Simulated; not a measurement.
Basis sets compared for Cu(py)(OtBu) (C9H14CuNO). Charge 0, multiplicity 1. Geometry PBE-D4/def2-SVP. The program on 2 threads of AMD EPYC 7R13 on a shared host and a share (18 GiB) of an NVIDIA H100 80GB HBM3; times are rough, and most runs start from earlier orbitals.

Cartesian coordinates in Å:
```
Cu 0.1835 0.4751 0.4891
N -0.5531 1.9586 -0.3643
C -1.2109 1.8336 -1.5516
C -1.7767 2.9229 -2.2163
C -1.6711 4.2045 -1.6507
C -0.9939 4.3373 -0.4266
C -0.4529 3.2039 0.1823
H -1.2732 0.8155 -1.9658
H -2.2953 2.7597 -3.1732
H -2.1081 5.0802 -2.1527
H -0.8805 5.3161 0.0629
H 0.0843 3.2719 1.1409
O 0.9271 -0.8656 1.4120
C 0.9187 -2.1937 0.9508
C 1.7132 -2.3062 -0.3683
C 1.5920 -3.0541 2.0402
C -0.5297 -2.6788 0.7258
H 1.7878 -3.3510 -0.7386
H 1.2199 -1.6920 -1.1540
H 2.7383 -1.9080 -0.2222
H 2.6251 -2.6913 2.2162
H 1.6348 -4.1277 1.7629
H 1.0324 -2.9549 2.9926
H -1.0097 -2.0634 -0.0676
H -1.1174 -2.5477 1.6575
H -0.5847 -3.7452 0.4188
```

Single mean-field runs in def2-TZVP are fitted with def2-universal-jkfit. The restricted singlet is unstable towards broken spin symmetry in Hartree–Fock (as tested in another run); at PBE-D4/def2-SVP, PBE0-D4/def2-SVP, PBE0-D4/def2-TZVP this wasn't settled.

Binding counts from free atoms (Cu doublet, N quartet, C triplet, H doublet, O triplet) in the same basis, without a counterpoise term.

| level | functions | energy (Eh) | HOMO (eV) | LUMO (eV) | binding per atom (eV) | wall time |
| --- | --- | --- | --- | --- | --- | --- |
| PBE-D4/def2-SVP | 255 | -2120.5056 | -4.01 | -2.71 | 4.61 | 8 s |
| PBE0-D4/def2-SVP | 255 | -2120.5465 | -5.12 | -2.11 | 4.50 | 13 s |

Task: Estimate the rows for PBE-D4/def2-TZVP (with forces), PBE0-D4/def2-TZVP.

Result: 
| level | functions | energy (Eh) | HOMO (eV) | LUMO (eV) | binding per atom (eV) | wall time |
| --- | --- | --- | --- | --- | --- | --- |
| PBE-D4/def2-TZVP (with forces) | 470 | -2121.2784 | -4.26 | -2.86 | 4.54 | 13 s |
| PBE0-D4/def2-TZVP | 470 | -2121.3029 | -5.40 | -2.19 | 4.43 | 13 s |
